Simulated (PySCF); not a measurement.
Species: Mo(NMe3)(CO)5, C8H9MoNO5 (singlet state).
Structure used (PBE0-D3(BJ)/def2-SVP), in Å, numbered top down from 1:
```xyz
24
C8H9MoNO5 angstrom
Mo    -0.014    0.002   -1.345
N     -0.007    0.003    1.048
C      0.307    1.342    1.558
C     -1.319   -0.405    1.562
C      1.004   -0.936    1.548
H      0.344    1.343    2.665
H     -0.459    2.056    1.232
H      1.281    1.671    1.170
H     -2.085    0.312    1.243
H     -1.582   -1.397    1.171
H     -1.312   -0.448    2.668
H      0.786   -1.951    1.191
H      1.999   -0.647    1.188
H      1.016   -0.945    2.655
C      0.021   -0.039   -3.315
O      0.044   -0.066   -4.466
C      2.025    0.081   -1.381
O      3.167    0.134   -1.462
C     -2.050   -0.043   -1.465
O     -3.188   -0.058   -1.601
C     -0.085    2.036   -1.475
O     -0.131    3.173   -1.618
C      0.031   -2.038   -1.370
O      0.049   -3.182   -1.444
```

Theory: PySCF 2.14.0, density-fitted response routines, TDDFT CAM-B3LYP/def2-SVPD, vertical, gas phase, core orbitals frozen in the response, def2 core potentials past Kr. Spin–orbit coupling is left out.

Frontier orbitals with the atoms that hold most of them (Löwdin shares over 4%, at most four atoms; ? is withheld):

```csv
orbital,ε (eV),atoms
HOMO-3,-10.09,"N2 48%, C3 7%, C4 7%, C5 7%"
HOMO-2,-7.77,"Mo1 51%, C23 7%, C17 6%, C19 6%"
HOMO-1,-7.41,"Mo1 54%, C15 8%, O16 8%, C23 4%"
HOMO,-7.41,"Mo1 54%, C15 8%, O16 8%, C19 4%"
LUMO,?,"C23 11%, C17 11%, C19 10%, C21 10%"
LUMO+1,-0.15,"C21 17%, C23 16%, C19 12%, C17 11%"
LUMO+2,-0.14,"C17 17%, C19 16%, C23 12%, O18 11%"
```

(1) What is the LUMO energy, and the HOMO–LUMO gap?

## Answers

(1) ε(LUMO) = -0.89 eV; the gap is 6.52 eV (0.2397 hartree).

Within 0.005 eV of a neighbour in this list lie HOMO-1/HOMO and LUMO+1/LUMO+2 (point group found: Cs); within a degenerate set the shares of single atoms can hang on how the components are chosen.

Question: The HOMO–LUMO gap is 6.52 eV. Where does the response calculation put the lowest singlet, and from which orbitals?

Answer: S1 is at 3.20 eV (f = 0.015), 3.32 eV below the gap, made of HOMO→LUMO (80%), HOMO-2→LUMO+1 (9%), HOMO-2→LUMO (9%). 

For S1 the Löwdin share of molybdenum is 54% in HOMO and at most 11% in LUMO.

Next come S2 at 3.22 eV (f 0.017), HOMO-1→LUMO (87%), HOMO-2→LUMO+2 (11%); S3 at 3.28 eV (f 0.0021), HOMO-2→LUMO (87%); S4 at 3.59 eV (f 0.0000), HOMO→LUMO+2 (50%), HOMO-1→LUMO+1 (48%); S5 at 3.67 eV (f 0.0000), HOMO→LUMO+1 (48%), HOMO-1→LUMO+2 (46%).

Löwdin shares depend on the basis, the more so with diffuse functions.

The run took 3.1 min wall, 6.9 min CPU (with the writing of density and orbital grids) on AMD EPYC 7R43, 2 threads, no GPU, shared host, and the process peaked at 4.0 GiB of memory.
